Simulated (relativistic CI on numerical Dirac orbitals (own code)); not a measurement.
## One change at a time: Es LXII

Base calculation: Dirac-Coulomb-Breit CI, orbitals from a KLI potential per configuration, QED by a radiative potential, unscaled Slater integrals.

Configurations in the expansion (outside the closed core [Ar] 3d10): 4s2.4p6.4d2, 4s2.4p6.4d.4f, 4s2.4p5.4d3, 4s2.4p5.4d2.4f, 4s.4p6.4d3, 4s.4p6.4d2.4f, 4s2.4p6.4f.5s, 4s2.4p6.4d.5s, 4s2.4p6.4d.5p, 4s2.4p6.4d.5d, 4s2.4p5.4d2.5s, 4s2.4p6.4d.5f, 4s2.4p6.4d.5g, 4s2.4p6.5s.5p, 4s.4p6.4d2.5s, 4s2.4p6.4d.6s, 4s2.4p6.4d.6d, 4s2.4p6.4d.6g, 4s2.4p6.4f2, 4s2.4p5.4f3, 4s.4p6.4f3, 4p6.4d4, 4p5.4d5, 4p5.4d4.4f, 4s2.4p6.4f.5p, 4s2.4p5.4f2.5p, 4s.4p6.4f2.5p, 4s2.4p6.5s2, 4s2.4p5.4f.5s2, 4s.4p6.4f.5s2, 4s2.4p6.5p2, 4s2.4p5.4f.5p2, 4s.4p6.4f.5p2, 4p6.4d3.5s, 4p5.4d4.5s, 4p5.4d3.4f.5s, 4s.4p6.4d.5s2, 4s.4p5.4d.4f.5s2, 4p6.4d.4f.5s2. Double excitations out of closed p, d and f shells are left out; levels of such configurations are missing from the list, as are those of other unlisted configurations, and high levels can miss mixing partners. These lack a partner that the ground configuration has and come out too high: 4s2.4p5.4d2.5s, 4s.4p6.4d2.5s.

Variants: (1) configuration mixing switched off. Shifts of the energy above 4s2.4p6.4d2 3F_2, in eV, for the lowest level and the first level of each name with at least 55 % of one term (blank where a level changes its place among those of its configuration and J or its character, or is not in the variant):

```tsv
Level	Base	Δ(1)
4s2.4p6.4d2 3F_2	0.000	0.000
4s2.4p6.4d2 3P_0	14.123	+0.258
4s2.4p6.4d2 3F_3	84.914	-0.025
4s2.4p6.4d2 3P_1	93.400	+0.349
4s2.4p6.4d2 1G_4	93.469	+0.277
4s2.4p6.4d2 3F_4	174.675	+0.108
4s2.4p6.4d2 1S_0	194.375	-0.140
4s2.4p6.4d.4f 3H°_4	385.639	-2.870
4s2.4p5.4d3 3I°_7	432.239	-3.220
```

At this charge energies of transitions that change n are usually good to better than 1 %, and those within a shell (Δn = 0) to a few per cent.

Ionisation energy from the two ground configurations alone: base 4037.25 eV. The NIST ASD value (theoretical) is 4038 eV.

LS names give the leading component of a level, which can be under half, so a name can repeat, a term be missing and a line seem to break the LS rules.

Timing: two timed runs behind this took 16 s of wall time each, on one thread of Arm Neoverse V1. The hosts were shared, so the times are rough.
